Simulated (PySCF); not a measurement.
Level of theory: PySCF 2.14.0 with B3LYP-D3(BJ)/def2-TZVP // TPSS-D3(BJ)/def2-SVP. Gas-phase values, no solvent. One relaxed conformer stands for a flexible species; it need not be the lowest. B3LYP has the VWN-RPA correlation part, as in Gaussian. 

Reference species: [Pt(CO)4] (neutral, multiplicity 1).

```json
{
  "HOMO–LUMO gap": "6.16 eV",
  "HOMO": "-7.57 eV"
}
```

Changed species: [Pt(CO)3(H2S)] (L = H2S; the reference has L = CO).

**Question.** What does the change do to the HOMO–LUMO gap and HOMO?

**Answer.** the HOMO–LUMO gap falls by 1.66 eV, to 4.50 eV; the HOMO goes up by 0.63 eV, to -6.94 eV.
